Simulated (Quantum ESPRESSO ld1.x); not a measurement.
Cm69+, configuration [Ar] 3d9.

Method: Dirac Kohn-Sham, revPBE, spin-unpolarised, spherical densities, point nucleus; open shells fill j = l - 1/2 first; computed with ld1.x of Quantum ESPRESSO 7.5.

Energy parts (hartree):
total: -26765.27
kinetic: 34630.12
electron-nucleus: -64756.16
Hartree: 3695.69
exchange-correlation: -334.92

Orbitals (lengths in bohr, moments of r in powers of bohr; r(max) is where P^2 peaks):
orbital,occ.,eigenvalue (hartree),r(max),<r^2>,<1/r>,small-component weight
1s1/2,2,-4904.99,0.007483,0.0002308,133.4,1.41e-01
2s1/2,2,-1070.33,0.04531,0.003358,34.13,3.38e-02
2p1/2,2,-1040.18,0.03194,0.002291,33.96,3.38e-02
2p3/2,4,-864.563,0.04137,0.003435,24.03,2.81e-02
3s1/2,2,-391.245,0.1267,0.02085,12.67,1.22e-02
3p1/2,2,-378.302,0.1168,0.01855,12.54,1.21e-02
3p3/2,4,-334.947,0.1346,0.02386,9.902,1.06e-02
3d3/2,4,-316.152,0.1026,0.01757,9.768,1.04e-02
3d5/2,5,-307.353,0.1073,0.01894,9.262,9.97e-03

The highest occupied level is 3d5/2 at -8363.5 eV. For comparison, the ionisation energy in NIST's Atomic Spectra Database is 8440 eV (theoretical). In exact Kohn-Sham theory the highest level is minus the ionisation energy, but local and semilocal functionals leave it too shallow, through self-interaction and a potential that decays too fast; potentials with the right tail come closer.

Beside tabulated values, note that spin-unpolarised runs miss the spin-polarisation part of the exchange energy of open shells.

The calculation behind this needed 0.77 s on one thread (processor not recorded).
